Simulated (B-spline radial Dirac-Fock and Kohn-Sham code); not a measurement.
# Np⁵⁺: scattering cross sections and density moments

System: neptunium as Np⁵⁺ in the configuration [Rn] 6d2 (an excited configuration).

Input file task.json (cfg lists n, l and occupation; rrms is the nuclear radius in fm):

```json
{"items": [{
  "Z": 93,
  "q": 5,
  "cfg": [[1, 0, 2], [2, 0, 2], [2, 1, 6], [3, 0, 2], [3, 1, 6], [3, 2, 10], [4, 0, 2], [4, 1, 6], [4, 2, 10], [4, 3, 14], [5, 0, 2], [5, 1, 6], [5, 2, 10], [6, 0, 2], [6, 1, 6], [6, 2, 2]],
  "A": 237,
  "rrms": 5.7436,
  "do": ["scatter"],
  "s": [0.0, 0.05, 0.1, 0.15, 0.2, 0.25, 0.3, 0.35, 0.4, 0.45, 0.5, 0.6, 0.7, 0.8, 0.9, 1.0, 1.1, 1.2, 1.4, 1.6, 1.8, 2.0, 2.5, 3.0, 3.5, 4.0, 5.0, 6.0],
  "pz": [0, 0.1, 0.14, 0.2, 0.27, 0.38, 0.54, 0.75, 1.0, 1.5, 2.1, 2.9, 4.0, 5.6, 7.9, 11.0, 15.0, 21.0, 30.0, 42.0, 59.0],
  "hv_scatter": [2000, 5000, 10000, 17479.3, 30000, 50000, 200000, 1000000]
}]}
```

Run with: `python xray_run.py task.json out`

Calculated with an atomic code on a B-spline grid, using relativistic Hartree-Fock (Dirac-Fock) wave functions, averaged over the configuration.

```
Sum of ⟨r⟩                          : 44.64 bohr
Sum of ⟨r²⟩                         : 48.37 bohr²
Sum of ⟨1/r⟩                        : 799.53 per bohr
Langevin diamagnetic susceptibility : -38.3 × 10⁻⁶ cm³/mol
Lamb shielding (α²/3)Σ⟨1/r⟩         : 14190 ppm
```

Coherent scattering is the Thomson cross section weighted by f₀², without anomalous dispersion; incoherent scattering is Klein-Nishina weighted by S. The Lamb formula is the non-relativistic shielding expression. Electron correlation is left out.

| hν (keV) | coherent (b) | incoherent (b) | incoherent per electron (b) |
| --- | --- | --- | --- |
| 2 | 4688 | 2.386 | 0.0271 |
| 5 | 3475 | 7.912 | 0.0899 |
| 10 | 2200 | 14.86 | 0.169 |
| 17.4793 | 1269 | 21.83 | 0.248 |
| 30 | 640.3 | 28.32 | 0.322 |
| 50 | 311.1 | 33.32 | 0.379 |
| 200 | 30.68 | 32.61 | 0.371 |
| 1000 | 1.512 | 18.35 | 0.209 |

Incoherent scattering overtakes coherent scattering between 50 and 200 keV.
